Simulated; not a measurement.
Hs IV, configuration [Rn] 5f14 6d4 7s1.

All-electron calculation, scalar-relativistic Kohn-Sham, PBE, spin-unpolarised, spherical densities, finite nucleus; Fermi nuclear charge, rms radius 5.97 fm (estimated from 0.836 A^(1/3) + 0.57 fm). Program: a radial shooting solver on a logarithmic mesh with Libxc functionals.

Energy parts (hartree):
| part | energy |
|---|---|
| total | -42523.0273 |
| kinetic | 54612.9886 |
| electron-nucleus | -111712.3639 |
| Hartree | 15211.6472 |
| exchange-correlation | -635.2992 |

Orbitals (lengths in bohr, moments of r in powers of bohr; <r^-3> diverges for s and p1/2; r(90%) holds 90 % of the orbital's charge):
| orbital | occ. | eigenvalue (hartree) | <1/r> | <r^2> | r(90%) | <r^-3> |
|---|---|---|---|---|---|---|
| 1s | 2 | -6400.153 | 170.6 | 0.0001598 | 0.0199 | - |
| 2s | 2 | -1280.683 | 40.31 | 0.002334 | 0.0696 | - |
| 2p | 6 | -987.0956 | 29.84 | 0.002340 | 0.0717 | 97440 |
| 3s | 2 | -340.3688 | 14.50 | 0.01511 | 0.169 | - |
| 3p | 6 | -261.5743 | 11.65 | 0.01764 | 0.185 | 25240 |
| 3d | 10 | -209.8856 | 10.56 | 0.01498 | 0.175 | 2337 |
| 4s | 2 | -95.82392 | 6.352 | 0.06771 | 0.350 | - |
| 4p | 6 | -70.28240 | 5.268 | 0.08396 | 0.392 | 7201 |
| 4d | 10 | -50.59132 | 4.727 | 0.09054 | 0.413 | 625.6 |
| 4f | 14 | -31.74888 | 4.376 | 0.08286 | 0.408 | 146.4 |
| 5s | 2 | -24.62065 | 2.989 | 0.2657 | 0.686 | - |
| 5p | 6 | -16.22594 | 2.477 | 0.3520 | 0.793 | 1989 |
| 5d | 10 | -9.19916 | 2.104 | 0.4594 | 0.919 | 149.9 |
| 6s | 2 | -5.01653 | 1.322 | 1.165 | 1.44 | - |
| 6p | 6 | -2.88625 | 1.021 | 1.829 | 1.83 | 361.5 |
| 5f | 14 | -2.75412 | 1.631 | 0.7491 | 1.22 | 23.45 |
| 6d | 4 | -1.25080 | 0.7042 | 3.703 | 2.67 | 15.91 |
| 7s | 1 | -1.22779 | 0.5346 | 6.279 | 3.37 | - |

The highest occupied level is 7s at -33.410 eV. The electron density at the nucleus is 2.821e+07 e/bohr^3 (large components only). For comparison, the ionisation energy in NIST's Atomic Spectra Database is 37.7 eV (semi-empirical). In exact Kohn-Sham theory the highest level is minus the ionisation energy, but local and semilocal functionals leave it too shallow, through self-interaction and a potential that decays too fast; potentials with the right tail come closer. Summed over all electrons, <r^2> = 55.13 bohr^2, which gives a Langevin (diamagnetic) susceptibility term of -43.7 x 10^-6 cm^3/mol. The density falls to 0.001 e/bohr^3 at r = 3.77 bohr.

Beside tabulated values, note that spin-unpolarised runs miss the spin-polarisation part of the exchange energy of open shells, and scalar-relativistic runs lack spin-orbit coupling.

Cost: the run behind this took 0.11 s of wall time on one thread (processor not recorded).
